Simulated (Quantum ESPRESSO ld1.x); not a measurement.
Question: These are the eigenvalues of the occupied orbitals of an atom or ion with whole-number occupations (eV). All-electron calculation, Dirac Kohn-Sham, LDA (Slater exchange, Perdew-Zunger correlation), spin-unpolarised, spherical densities, point nucleus. Program: ld1.x of Quantum ESPRESSO 7.5.

1s1/2: -124952
2s1/2: -28226.1
2p1/2: -27490.9
2p3/2: -23399.9
3s1/2: -10916.3
3p1/2: -10630.5
3p3/2: -9559.84
3d3/2: -9182.88
3d5/2: -8954.14

Which element is it, and in what charge state? The configuration may be excited. Open shells, if any, are shared by 2j + 1.

Answer: Z = 93, neptunium, charge +73: Np73+ in [Ar] 3d2. The list shows which subshells hold electrons but not how many an open one holds; the 1s level, -4591.9 hartree, gives Z - s = 95.8 by -(Z - s)^2/2, which with screening and relativity narrows Z to a few neighbours, and the depths of the outer levels then fix element, charge and occupations together.

Cost: the calculation behind this took 1.1 s on one thread (processor not recorded).
